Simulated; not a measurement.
All-electron atom: Fr10+ in [Xe] 4f14 5d9. All-electron calculation, Dirac Kohn-Sham, LDA (Slater exchange, Perdew-Wang correlation), spin-unpolarised, spherical densities, point nucleus; open shells fill j = l - 1/2 first. Program: a radial shooting solver on a logarithmic mesh with Libxc functionals.

Radial electron density D(r) = 4 pi r^2 rho(r):

```
   r/bohr * D(r) (the largest magnitude, 162, reaches the edge; | marks zero)
 0.001983 |             *
 0.002603 |                  *
 0.003417 |                         *
 0.004485 |                               *
 0.005886 |                                      *
 0.007788 |                                          *
  0.01022 |                                            *
  0.01342 |                                         *
  0.01761 |                                       *
  0.02312 |                                       *
  0.03035 |                                              *
  0.03983 |                                                      *
   0.0527 |                                                      *
  0.06917 |                                              *
   0.0908 |                                             *
   0.1192 |                                                    *
   0.1564 |                                               *
   0.2053 |                                 *
   0.2717 |                                  *
   0.3566 |                                   *
   0.4681 |                     *
   0.6144 |           *
   0.8064 |         *
    1.059 |     *
    1.401 | *
    1.838 *
    2.413 *
    3.167 *
```

D(r) has 4 maxima, at r = 0.00974, 0.0456, 0.127, 0.319 bohr, and minima at 0.0195, 0.0805, 0.228 bohr, inside which lie 2.05, 10.94, 30.12 electrons.

The run behind this needed 0.23 s (wall time) on one thread (processor not recorded).
